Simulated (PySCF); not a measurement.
**Sound and unsound settings**

Molecule: `C#CC[n+]1cc[nH]c1`, [C6H7N2]+; geometry GFN2-xTB.

Molfile (atoms numbered from 1):
```
C6H7N2
     RDKit          3D

 15 15  0  0  0  0  0  0  0  0999 V2000
   -1.8677    2.4955   -0.1865 C   0  0  0  0  0  0  0  0  0  0  0  0
   -1.7272    1.3081   -0.1717 C   0  0  0  0  0  0  0  0  0  0  0  0
   -1.5284   -0.1328   -0.1535 C   0  0  0  0  0  0  0  0  0  0  0  0
   -0.1164   -0.4432   -0.0150 N   0  0  0  0  0  0  0  0  0  0  0  0
    0.5476   -0.5971    1.1645 C   0  0  0  0  0  0  0  0  0  0  0  0
    1.8600   -0.8087    0.8677 C   0  0  0  0  0  0  0  0  0  0  0  0
    1.9646   -0.7739   -0.4887 N   0  0  0  0  0  0  0  0  0  0  0  0
    0.7588   -0.5489   -1.0059 C   0  0  0  0  0  0  0  0  0  0  0  0
   -2.0209    3.5346   -0.2017 H   0  0  0  0  0  0  0  0  0  0  0  0
   -1.9056   -0.5672   -1.0841 H   0  0  0  0  0  0  0  0  0  0  0  0
   -2.0713   -0.5676    0.6906 H   0  0  0  0  0  0  0  0  0  0  0  0
    0.0555   -0.5484    2.1150 H   0  0  0  0  0  0  0  0  0  0  0  0
    2.6976   -0.9771    1.5139 H   0  0  0  0  0  0  0  0  0  0  0  0
    2.8196   -0.8996   -1.0151 H   0  0  0  0  0  0  0  0  0  0  0  0
    0.5295   -0.4660   -2.0513 H   0  0  0  0  0  0  0  0  0  0  0  0
  1  2  3  0
  2  3  1  0
  3  4  1  0
  4  5  1  0
  5  6  2  0
  6  7  1  0
  7  8  1  0
  8  4  2  0
  1  9  1  0
  3 10  1  0
  3 11  1  0
  5 12  1  0
  6 13  1  0
  7 14  1  0
  8 15  1  0
M  CHG  1   4   1
M  END
```

All runs: PySCF, non-relativistic, gas phase unless a solvent (IEF-PCM) is named; grid level 2, GIAOs and SCF threshold 1e-9 unless changed. The yardstick, PBE0/pcSseg-1, gives these isotropic shieldings σ (ppm, equivalent atoms averaged): C8 48.6, C5 55.5, C6 58.5, C1 94.5, N4 47.4, N7 74.0, H10/H11 26.43.

**Question.** What do these inputs give? (1) PBE0/ANO-RCC-VDZP; (2) PBE0/pcSseg-1; aux def2-universal-jkfit

**Answer.** 
| run | outcome | functions | wall time | C8 | C5 | C6 | C1 | N4 | N7 | H10/H11 |
| --- | --- | --- | --- | --- | --- | --- | --- | --- | --- | --- |
| 1 | converged | 147 | 110 s | 57.4 | 64.5 | 67.4 | 106.5 | 53.4 | 81.8 | 26.43 |
| 2 | converged | 171 | 60 s | 48.6 | 55.5 | 58.5 | 94.5 | 47.4 | 74.0 | 26.43 |

Times are on shared hosts with different chips, so compare them loosely.

**Question.** Comment on the technical settings.

**Answer.** 
- Run 2: The other auxiliary basis adds little: it changes only the density-fitting error.
